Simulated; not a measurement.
Ideal-gas functions of CH4BFN2 (`N/C=N/BF`) at 298.15 K and 1 bar, from a frequency run at PBE0-D4/def2-TZVP.

Molar mass 73.87 g/mol, point group Cs (symmetry number 1), electronic degeneracy 1, moments of inertia 12.887, 228.167, 241.053 u Å². Harmonic wavenumbers (cm⁻¹, unscaled): 126, 201, 202, 339, 465, 566, 681, 910, 1025, 1047, 1105, 1192, 1324, 1367, 1443, 1623, 1728, 2540, 3023, 3611, 3755.

Use S(trans) = R[1.5 ln M + 2.5 ln T − 1.1517]; rotational temperatures θ = 24.2544 K / I; S(rot) = R[ln(√π/σ · √(T³/θAθBθC)) + 1.5]; for each mode x = 1.438777 ν̃/T, S = R[x/(eˣ − 1) − ln(1 − e⁻ˣ)] and H = RT x/(eˣ − 1); 1 cm⁻¹ = 0.0119627 kJ/mol; R = 8.31446 J/(mol·K).

**Question.** By hand: the entropy, in J/(mol·K).

**Answer.** Translation 162.5. Rotation: θ = 1.8821, 0.1063, 0.1006 K, giving 104.5. Vibration, mode by mode: 12.58, 8.89, 8.85, 5.09, 3.15, 2.14, 1.38, 0.56, 0.35, 0.32, 0.26, 0.18, 0.10, 0.09, 0.06, 0.03, 0.02, 0.00, 0.00, 0.00, 0.00, in all 44.0. Electronic 0.0. Sum 311.0 J/(mol·K).

**Question.** By hand: H − E and G − E in kJ/mol, counted from the electronic energy.

**Answer.** Zero-point energy ½ × 28273 × 0.0119627 = 169.1; thermal vibration 7.7; translation, rotation and pV give 4 RT = 9.9. H − E = 186.7 kJ/mol, and G − E = 186.7 − 298.15 × 311.0/1000 = 94.0 kJ/mol.

Vibration gives 14 % of the entropy, 12.6 J/(mol·K) of it from the mode under 150 cm⁻¹: soft modes count most, and the harmonic formula is weakest for them. The sum counts one conformer and one mirror image; others add a mixing term.

Wall-clock times of runs on this molecule (9 atoms): PBE0-D4/def2-TZVP relaxation, 29 s; PBE0-D4/def2-TZVP vibrational analysis, 2.6 min. They ran on 2 threads of Arm Neoverse V1. The hosts were shared with other jobs. The program was a development build.
